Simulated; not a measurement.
Calculated with an electronic-structure code (gas phase, PBE0-D4/def2-TZVP geometries, no zero-point term in ΔE). CBS: MP2 limit from def2 TZ/QZ plus the TZ coupled-cluster correction, frozen cores. DFT in def2-TZVPP. B3LYP here is the variant with VWN-RPA as its local correlation; programs differ in this. For Ge outer-core shells are correlated without core-valence functions, which leaves a few kJ/mol of doubt a bond. Scalar relativity is left out up to krypton. Each species was taken in one conformer, which may not be the lowest.

`C[B](C)[GeH3]` + `CB1O[SiH]1N` → `CB1O[SiH]1[GeH3]` + `CB(C)N`  (redistribution)

`C[B](C)[GeH3]`:

Cartesian coordinates in Å:
```
C -1.254 0.569 -0.972
B -0.196 -0.083 -0.033
C -0.507 -1.397 0.747
Ge 1.673 0.798 0.202
H -1.229 1.661 -1.002
H -0.972 0.247 -1.988
H -2.279 0.224 -0.810
H -1.295 -2.006 0.293
H -0.906 -1.057 1.717
H 0.355 -2.023 0.984
H 2.798 -0.151 -0.266
H 1.851 2.125 -0.563
H 1.961 1.092 1.691
```

`CB1O[SiH]1N`:

Z-matrix (Å, degrees):
```
C
B 1 1.549
H 1 1.095 2 110.2
H 1 1.094 2 110.5 3 -116.9
H 1 1.093 2 112.1 3 121.3
O 2 1.354 1 132.0 3 -118.9
Si 2 1.897 1 165.6 3 55.8
N 7 1.696 2 127.2 1 -81.1
H 7 1.480 2 126.2 1 105.2
H 8 1.005 7 123.0 2 14.5
H 8 1.006 7 122.6 2 -150.0
```

`CB1O[SiH]1[GeH3]`:

```xyz
12

C     2.012    1.643    0.406
B     0.919    0.561    0.560
O    -0.173    0.440    1.330
Si   -0.132   -1.027    0.355
Ge   -2.070   -1.240   -0.999
H     2.034    2.011   -0.623
H     3.000    1.212    0.597
H     1.855    2.486    1.083
H     0.054   -2.213    1.236
H    -3.330   -1.504   -0.156
H    -2.280    0.045   -1.815
H    -1.888   -2.416   -1.974
```

`CB(C)N`:

Z-matrix (Å, degrees):
```
C
B 1 1.578
H 1 1.094 2 114.2
H 1 1.095 2 110.6 3 121.7
H 1 1.095 2 110.6 3 -121.7
C 2 1.578 1 120.8 3 -180.0
N 2 1.398 1 119.6 3 0.0
H 6 1.095 2 110.6 1 -58.6
H 6 1.095 2 110.6 1 58.0
H 6 1.094 2 114.2 1 179.7
H 7 1.006 2 123.1 1 -180.0
H 7 1.006 2 123.1 1 0.1
```

```
        level  ΔE (eV)
     B3LYP-D4    -1.01
      ωB97X-V    -0.94
      ωB97M-V    -0.96
MP2/CBS(def2)    -0.91
```

Question: What does CCSD(T)/CBS give? (Estimate.)

Answer: The calculation gave: -0.94 eV. The listed levels differ from it by -0.07, 0.00, -0.02, 0.03 eV.

Largest T1 diagnostic among the species: 0.014.

In def2-TZVPP, CCSD(T) changes the Hartree–Fock value by −0.08 eV (the triples alone add −0.02 eV) and MP2 changes it by −0.05 eV. From PBE to PBE0 (25 % exact exchange), in def2-TZVPP and without D4, ΔE moves by +0.04 eV.

CCSD(T)/CBS has its own doubt, a few kJ/mol and more with outer-core shells, so smaller differences from it don't rank the levels.

Wall times of runs on species here (11 to 13 atoms): PBE0-D4/def2-TZVPP single point (4 runs), 2.6 to 4 s each; B3LYP-D4/def2-TZVPP single point (4 runs), 3.8 to 7 s each; wB97X-V/def2-TZVPP single point (4 runs), 6 to 10 s each; wB97M-V/def2-TZVPP single point (4 runs), 9.5 to 14 s each; CCSD(T)/def2-TZVPP single point (4 runs), 93 s to 5.1 min each; PBE0-D4/def2-TZVP vibrational analysis (2 runs), 2.8 to 3.2 min each. They ran on 2 to 4 threads of Arm Neoverse V1 or Arm Neoverse V2 (where recorded). Some hosts were shared with other jobs. The program was a development build.
